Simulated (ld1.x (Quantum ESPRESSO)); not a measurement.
**chromium: excitation energies, all-electron against PAW**

chromium, PAW, made with ld1.x (Quantum ESPRESSO) 7.5 (PBE, scalar-relativistic). Core [Ne], reference 3s2 3p6 3d5 4s0 4p0 (charge +1). Waves: 3s (bound): rcut 1.55, rcutus 1.85 bohr; 4s (bound, empty): rcut 1.55, rcutus 1.85 bohr; 3p (bound): rcut 1.30, rcutus 1.45 bohr; 4p (bound, empty): rcut 1.30, rcutus 1.45 bohr; 3d (bound): rcut 0.90, rcutus 1.15 bohr; 3d channel at 1.3 Ry: rcut 0.90, rcutus 1.15 bohr; 4f channel at -0.15 Ry: rcut 1.40, rcutus 1.60 bohr. Local part: all-electron potential smoothed inside 0.85 bohr (lloc = -2). Core correction: Bessel-smoothed model core inside 1.15 bohr. Augmentation charge: BESSEL, radius 0.85 bohr.

Energies are relative to the spin-unpolarised reference configuration 3s2 3p6 3d5 4s0 4p0; without spin polarisation the order of configurations can differ from experiment. Not all tests gave a result: 1 of 7 tests not solved or not reliable. Left out of the table: 3s2 3p6 3d2 4s0 4p0 (solver errors, printed error -46.4 eV).

Its overlap operator is not positive definite in a basis up to 400 Ry (lowest eigenvalue s -0.03, p -0.09, f -2.59), so the file is unfit for use: the generalised eigenproblem breaks down once the basis is large enough, and its test numbers describe a broken file.

```csv
valence configuration,charge,ΔE all-electron (eV),error AE − PS (meV)
3s2 3p6 3d5 4s1 4p0,0,-6.901,+3.5
3s2 3p6 3d4 4s0 4p0,+2,16.053,+2.0
3s2 3p6 3d3 4s0 4p0,+3,46.801,+21
3s2 3p6 3d4 4s1 4p0,+1,1.086,+9.0
3s2 3p6 3d5 4s0 4p1,0,-3.780,+0.5
3s2 3p6 3d4 4s2 4p0,0,-7.001,+21
```

Levels in the configuration 3s2 3p6 3d4 4s1 4p0:

```json
{"level": "3s", "all-electron (eV)": "-85.878", "pseudo (eV)": "-85.856"}
{"level": "3p", "all-electron (eV)": "-57.195", "pseudo (eV)": "-57.178"}
{"level": "3d", "all-electron (eV)": "-13.805", "pseudo (eV)": "-13.796"}
{"level": "4s", "all-electron (eV)": "-11.404", "pseudo (eV)": "-11.415"}
```

The ghost test of this file was not conclusive.

Timing: the run behind this took 1.8 s (wall time) on one thread (processor not recorded).
